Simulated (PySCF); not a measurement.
# Structure elucidation problem

The spectra below were simulated for a compound C2H10OSi4.

¹H NMR (400 MHz, computed): δ 5.70 (m, 1H), 5.14 (s, 3H), 3.61 (m, 1H), 3.48 (m, 1H), 3.45 (m, 3H), 2.30 (d, 1H).

¹³C{¹H} NMR (computed): δ 106.1 (CH), 90.2 (C).

Level of theory: PBE0/pcSseg-1 with gauge-including orbitals, geometry: GFN2-xTB, in PySCF 2.14 (relativity neglected, one averaged value for each set of equivalent atoms, one conformer, gas phase).

Chemical shifts δ = σref − σ; ¹H and ¹³C against TMS, all at this level.

Question: Which of these isomers gave the spectra?
A. C#C[Si]([SiH3])([SiH3])[SiH2]O
B. C#C[Si@@H](O[SiH3])[SiH2][SiH3]
C. C=C[Si]1(O)[SiH2][SiH2][SiH2]1
D. C#C[Si@@H]([SiH3])O[SiH2][SiH3]
E. C[Si@H]1[SiH2][Si@@H](C=O)[SiH2]1

Answer: B. 

1. Rings plus π bonds: 2 (no ring in the answer).
2. 2 carbon signals for 2 carbons: no two carbons are equivalent.
3. Carbon types of the structure: 1 × C, 1 × CH, leaving 9 H on heteroatoms.
4. δC 106.1: terminal alkyne carbon.
5. δC 90.2: alkyne carbon; sp carbons lie upfield of alkene carbons because the cylindrical π system leaves one tensor component strongly shielded.
6. δH 5.70: hydrogen on a silicon bonded to C, O, Si.
7. δH 3.61, 3.48: hydrogen on a silicon bonded to 2 Si.
8. δH 2.30: hydrogen on a terminal alkyne carbon; it lies on the axis of the triple bond, in its shielding cone.

The others: C[Si@H]1[SiH2][Si@@H](C=O)[SiH2]1 has carbons computed at 261.0, -7.2, with a different DEPT pattern; C#C[Si@@H]([SiH3])O[SiH2][SiH3] has carbons computed at 106.2, 91.9; C=C[Si]1(O)[SiH2][SiH2][SiH2]1 would give 7 signals for carbon-bound and other non-exchanging H, not 6; C#C[Si]([SiH3])([SiH3])[SiH2]O would give 3 signals for carbon-bound and other non-exchanging H, not 6.

Shifts are as computed. Against solution values, carbons near 30 ppm lie about +3 ppm off and those near 130 ppm about +5 ppm. Of 1309 compounds with measured shifts, 239 miss one by over three times the rms of a fit or turn the order of signals round; such compounds aren't used in these exercises. No couplings were computed; multiplicities are counted from neighbouring protons, with m where these are inequivalent, close in shift, in a saturated or five-membered ring or joined by F or P, and br s for small geminal =CH2 splittings.

Timing: 5 timed runs behind this (PBE0/pcSseg-1 NMR shielding; inputs of 17 atoms) took 36 to 64 s of wall time each (median 49 s), on one thread of Arm Neoverse N1 or Arm Neoverse V1 (where recorded). Some hosts were shared with other jobs, which can slow a run.
